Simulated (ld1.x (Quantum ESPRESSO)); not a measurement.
# Cutoff test, Ra (Z = 88), TM

```json
{"Element": "Ra", "Generator": "ld1.x (Quantum ESPRESSO) 7.5", "Type": "norm-conserving Troullier–Martins (Kleinman–Bylander form)", "Functional": "PBEsol", "Relativity": "scalar-relativistic", "Frozen core": "[Rn]", "Valence charge": "2", "Reference configuration": "6d0.5 7s1.5 7p0", "Partial waves": "7s (bound): rc 3.80 bohr; 6d (bound): rc 4.05 bohr; 7p (bound, empty): rc 3.90 bohr", "Local potential": "the p channel", "Core correction": "Bessel-smoothed model core inside 1.80 bohr"}
```

The pseudo-atom Hamiltonian at the reference potential is diagonalised in spherical Bessel functions j_l(qr) that vanish at 20 bohr, with q² up to the cutoff. All-electron valence levels (Ry): 7s -0.2360, 6d -0.0892, 7p -0.0708.

Question: How do the lowest levels (Ry) of each channel move with the cutoff, and are there ghosts?

Answer:

| cutoff (Ry) | s #1 | s #2 | s #3 | d #1 | d #2 | p #1 | p #2 | f #1 | Σ f·Δε (mRy) |
| --- | --- | --- | --- | --- | --- | --- | --- | --- | --- |
| 8 | -2.1670 | -0.2359 | 0.0020 | -0.0891 | 0.0478 | -0.0702 | 0.0502 | 0.0825 | 0.2 |
| 10 | -2.1726 | -0.2359 | 0.0019 | -0.0892 | 0.0478 | -0.0703 | 0.0499 | 0.0825 | 0.1 |
| 12 | -2.1768 | -0.2360 | 0.0019 | -0.0892 | 0.0478 | -0.0704 | 0.0498 | 0.0824 | 0.0 |
| 400 | -2.1803 | -0.2360 | 0.0019 | -0.0892 | 0.0478 | -0.0706 | 0.0497 | 0.0824 | 0.0 |

Result: ghost state, extra bound levels that the all-electron valence spectrum of the same l lacks: s at -29.7 eV (a true bound ghost makes a file unfit for plane-wave use); 10 mRy is reached at 6 Ry and 1 mRy at 8 Ry.

The run behind this needed 2 s of wall time on one thread (processor not recorded).
